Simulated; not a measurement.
Reactions of BH₇OSSi₂, SMILES `OB(S)[SiH2][SiH3]`.

Isolated molecules relaxed with PBE0-D4/def2-TZVP; ΔE leaves out vibrations. CCSD(T)/CBS adds triple-zeta CCSD(T) − MP2 to the extrapolated MP2 energy (def2 sets, frozen cores). This one scheme is used for every species. Functionals use def2-TZVPP. For Ge, Se outer-core shells are correlated without core-valence functions, which leaves a few kJ/mol of doubt a bond. Scalar relativity is left out up to krypton. Each species was taken in one conformer, which may not be the lowest.

| reaction | r2SCAN-D4 (kcal/mol) | ωB97X-V (kcal/mol) | CCSD/CBS(def2) (kcal/mol) | CCSD(T)/CBS(def2) (kcal/mol) |
| --- | --- | --- | --- | --- |
| `OB(S)[SiH2][SiH3]` + `B[SeH]` → `B[Se][SiH2][SiH3]` + `OBS` | -15.8 | -16.1 | -17.5 | -17.2 |
| `OB(S)[SiH2][SiH3]` + `O=CO` → `O=COB(O)S` + disilane | -27.0 | -27.8 | -28.2 | -27.5 |
| `OB(S)[SiH2][SiH3]` + HCl → `OB(S)[SiH2]Cl` + SiH₄ | -19.3 | -20.3 | -20.4 | -19.8 |
| `OB(S)[SiH2][SiH3]` + CH₃OH → `COB(O)S` + disilane | -33.3 | -33.9 | -33.9 | -33.0 |
| `OB(S)[SiH2][SiH3]` + `[SH][GeH3]` → `[SiH3][SiH2][S][GeH3]` + `OBS` | -17.2 | -17.4 | -18.5 | -18.4 |
| `OB(S)[SiH2][SiH3]` + `[CH3][AlH][OH]` → `[CH3][AlH][O][SiH2][SiH3]` + `OBS` | -26.0 | -27.1 | -28.2 | -27.0 |
| `OB(S)[SiH2][SiH3]` + H₂S → `OB(S)S` + disilane | -17.5 | -17.3 | -17.1 | -16.8 |
| `OB(S)[SiH2][SiH3]` + `BNC` → `BN(C)[SiH2][SiH3]` + `OBS` | -9.1 | -10.5 | -11.5 | -11.1 |
| `OB(S)[SiH2][SiH3]` + CH₄ → `CB(O)[SiH2][SiH3]` + H₂S | 19.0 | 17.4 | 17.3 | 17.9 |
| `OB(S)[SiH2][SiH3]` + H₂ → `[SiH3][SiH2]BS` + H₂O | 22.9 | 21.9 | 19.8 | 20.6 |

Largest T1 diagnostic: 0.016, for `O=CO`.

Wall-clock times of runs on species here (2 to 15 atoms): PBE0-D4/def2-TZVPP single point (25 runs), 0.05 to 6 s each; PBE0-D4/def2-TZVP vibrational analysis (17 runs), 0.15 s to 4.5 min each. They ran on 2 to 4 threads of various AMD EPYC, Arm Neoverse and Intel Xeon processors (where recorded). Some hosts were shared, so the times are rough. The program was a development build.
